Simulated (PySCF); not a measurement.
One formula, C2H11NSi2, several structures.

PySCF, CAM-B3LYP/def2-SVPD, density fitting, gas phase; each molecule at its own PBE0-D3(BJ)/def2-SVP geometry, one conformer. Singlet excitations by full TDDFT with frozen cores, triplets by Tamm–Dancoff TDDFT and ionisation energies by ΔSCF, from the lowest of the holes tried. 

Torsions of the conformers computed, which needn't be the lowest (atom-mapped SMILES):
- `[CH3:1][CH2:2][N:3]([SiH3:4])[SiH3:5]`: C1–C2–N3–Si4 84°
- `[CH3:1][N:2]([CH3:3])[SiH2:4][SiH3:5]`: C1–N2–Si4–Si5 78°
- `[CH3:1][CH2:2][SiH2:3][NH:4][SiH3:5]`: C1–C2–Si3–N4 179°, C2–Si3–N4–Si5 120°
- `[CH3:1][NH:2][SiH2:3][CH2:4][SiH3:5]`: C1–N2–Si3–C4 -64°, N2–Si3–C4–Si5 -42°
- `[CH3:1][SiH:2]([CH3:3])[SiH2:4][NH2:5]`: C1–Si2–Si4–N5 60°, H–N5–Si4–Si2 -169°, H–N5–Si4–Si2 55°
- `[CH3:1][CH2:2][SiH2:3][SiH2:4][NH2:5]`: C1–C2–Si3–Si4 52°, C2–Si3–Si4–N5 36°, H–N5–Si4–Si3 52°, H–N5–Si4–Si3 -171°
- `[CH3:1][NH:2][SiH2:3][SiH2:4][CH3:5]`: C1–N2–Si3–Si4 -166°, N2–Si3–Si4–C5 60°
- `[CH3:1][CH2:2][Si@@H:3]([NH2:4])[SiH3:5]`: C1–C2–Si3–N4 60°, H–N4–Si3–C2 -59°, H–N4–Si3–C2 165°

Reference: `CCN([SiH3])[SiH3]`, with HOMO energy -8.33 eV, LUMO energy 1.02 eV, lowest singlet excitation 6.11 eV, lowest triplet excitation 5.84 eV, mean polarisability 86.8 au, dipole moment 0.90 D and vertical ionisation energy 8.89 eV.

Changes against it:

```
          molecule  Δ electronic energy (kcal/mol)  Δ HOMO energy (eV)  Δ LUMO energy (eV)  Δ lowest singlet excitation (eV)  Δ lowest triplet excitation (eV)  Δ mean polarisability (au)  Δ dipole moment (D)  Δ vertical ionisation energy (eV)
  C[SiH](C)[SiH2]N                           -10.8               -0.12               -0.26                             -0.19                             -0.33                        +3.8                +0.45                              +0.30
   CC[SiH2][SiH2]N                            -1.1               -0.27               -0.33                             -0.19                             -0.32                        +4.2                +0.51                              +0.47
   CN[SiH2][SiH2]C                            +4.7               +0.26               +0.03                             -0.38                             -0.43                        +5.5                +0.27                              -0.11
CC[Si@@H](N)[SiH3]                            -3.0               -0.35               -0.10                             +0.10                              0.00                        +5.2                +0.39                              +0.55
```

Rows whose labels were lost:

```csv
row,Δ electronic energy (kcal/mol),Δ HOMO energy (eV),Δ LUMO energy (eV),Δ lowest singlet excitation (eV),Δ lowest triplet excitation (eV),Δ mean polarisability (au),Δ dipole moment (D),Δ vertical ionisation energy (eV)
P,+2.3,+0.18,+0.06,-0.13,-0.11,+1.0,+0.10,-0.01
Q,+18.1,+0.81,-0.06,-0.84,-0.92,+6.6,+0.08,-0.78
R,-14.9,-0.28,-0.11,+0.08,+0.04,+0.5,+0.37,+0.38
```

**Question.** Which row belongs to which of `CN(C)[SiH2][SiH3]`, `CC[SiH2]N[SiH3]` and `CN[SiH2]C[SiH3]`?

**Answer.** P = `CN[SiH2]C[SiH3]`, Q = `CN(C)[SiH2][SiH3]` and R = `CC[SiH2]N[SiH3]`. P and Q are told apart most clearly by the electronic energy (+2.3 against +18.1 kcal/mol); P and R are told apart most clearly by the electronic energy (+2.3 against -14.9 kcal/mol); Q and R are told apart most clearly by the electronic energy (+18.1 against -14.9 kcal/mol).

**Question.** Which row has the smallest HOMO–LUMO gap and which the largest, and does the HOMO or the LUMO shift more there?

**Answer.** Smallest, counted from the reference: Q, -0.87 eV (HOMO +0.81, LUMO -0.06), the larger shift being that of the HOMO. Largest: `CC[Si@@H](N)[SiH3]`, +0.25 eV (HOMO -0.35, LUMO -0.10), the larger shift being that of the HOMO.

Time and hardware: 8 timed runs behind this (TDDFT CAM-B3LYP/def2-SVPD; inputs of 16 atoms) took 51 s to 3.5 min of wall time each (median 85 s), on one thread of various Arm Neoverse processors (where recorded). Some hosts were shared, so the times are rough.
